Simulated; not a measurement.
Values are calculated unless marked as measured or tabulated.
Problem. Successive ionisation energies (eV) of one element, from differences of total energies of ions in their ground configurations, starting at charge 66: 4753.9, 4837.8, 5428.0, 5521.5, 5776.9, 5865.8, 9186.9, 9377.3, 9569.0, 9762.3, 9956.9, 10152.9, 10661.7, 10869.0, 11077.7, 11287.7, 11848.3, 12027.2, 12206.4, 12385.7, 14199.6, 14406.8. Level of theory: Dirac Kohn-Sham, relativistic LDA (MacDonald-Vosko exchange, VWN5 correlation), spin-unpolarised, spherical densities, finite nucleus; open shells fill j = l - 1/2 first; Fermi nuclear charge, rms radius 5.89 fm (estimated from 0.836 A^(1/3) + 0.57 fm) (a radial shooting solver on a logarithmic mesh with Libxc functionals). Which element is it?

Solution. Fermium (Z = 100). The first species listed is Fm66+ in [Ar] 3d10 4s2 4p4, the last Fm87+ in [Ne] 3s2 3p1.

Timing: 23 timed runs behind this took 0.03 to 0.08 s of wall time each (median 0.06 s), on one thread (processor not recorded).
